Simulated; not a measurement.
One change: `BBC(F)C=C` becomes `C=CC(F)Cl`.

PBE0-D4/def2-TZVP geometries, multiplicity 1. Each molecule was computed in one conformer, which needn't be the lowest.

| property | `BBC(F)C=C` |
| --- | --- |
| LUMO energy (B3LYP/def2-TZVPP) / eV | -1.94 |
| LUMO energy (ωB97M-V/def2-TZVPP) / eV | 0.21 |
| LUMO energy (PBE/def2-TZVPP) / eV | -2.73 |
| size of the dipole moment (ωB97M-V/def2-TZVPP) / D | 1.97 |
| size of the dipole moment (B3LYP/def2-TZVPP) / D | 2.01 |
| HOMO–LUMO gap (PBE/def2-TZVPP) / eV | 3.78 |

**Question.** What does the change do to each property? (Best estimate.)

**Answer.** Computed: 
```tsv
property	`C=CC(F)Cl`	shift
LUMO energy (B3LYP/def2-TZVPP) / eV	-0.90	1.04
LUMO energy (ωB97M-V/def2-TZVPP) / eV	1.49	1.28
LUMO energy (PBE/def2-TZVPP) / eV	-1.69	1.04
size of the dipole moment (ωB97M-V/def2-TZVPP) / D	1.99	0.02
size of the dipole moment (B3LYP/def2-TZVPP) / D	2.00	-0.01
HOMO–LUMO gap (PBE/def2-TZVPP) / eV	5.33	1.55
```

With PBE0 the HOMO falls by 0.51 eV and the LUMO rises by 1.07 eV, so the gap widens by about 1.58 eV. PBE moves the HOMO by -0.52 eV and ωB97M-V by -0.53 eV. Dipoles are sizes alone; their direction can turn.

B3LYP here is the variant with VWN-RPA as its local correlation; programs differ in this.

Positive LUMOs are unbound, so they and the gaps depend on the basis.

Wall-clock times of runs on species here (9 to 13 atoms): PBE0-D4/def2-TZVPP single point (2 runs), 1.4 to 3.3 s each on 2 to 4 threads; PBE0-D4/def2-TZVP vibrational analysis, 2.5 min on 2 threads. They ran on AMD EPYC 7B13 or AMD EPYC 9R45. The hosts were shared with other jobs. The program was a development build.
